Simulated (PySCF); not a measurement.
**Radial density of Ds⁸³⁺ (darmstadtium, charge +83)**

UHF, [Ar] 3d9, 2D determinant. All numbers are calculated (PySCF 2.14, no relativity, point nucleus, in an even-tempered Gaussian basis (16 s from 31 bohr⁻², ratio 2.5; 10 p from 40 bohr⁻², ratio 2.5; 7 d from 40 bohr⁻², ratio 2.5; 4 f from 160 bohr⁻², ratio 2.7; 3 g from 240 bohr⁻², ratio 2.7)).

| r (bohr) | 4πr²ρ (e/bohr) | 4πr²(ρα − ρβ) |
| --- | --- | --- |
| 0.000238 | 0.6511 | 0.0000 |
| 0.000401 | 1.777 | 0.0000 |
| 0.000675 | 4.735 | 0.0000 |
| 0.00113 | 12.11 | -0.0001 |
| 0.00191 | 28.90 | -0.0001 |
| 0.00321 | 61.46 | -0.0003 |
| 0.00540 | 108.1 | -0.0003 |
| 0.00908 | 141.2 | 0.0018 |
| 0.0153 | 133.8 | 0.0355 |
| 0.0257 | 153.5 | 0.3985 |
| 0.0432 | 198.2 | 2.7230 |
| 0.0727 | 153.7 | 8.6366 |
| 0.122 | 153.4 | 7.8950 |
| 0.206 | 24.81 | 0.9249 |
| 0.346 | 0.2013 | 0.0065 |

A non-relativistic calculation at this Z misses sizeable relativistic shifts. Spin-orbit coupling, absent here, splits the open shell strongly.
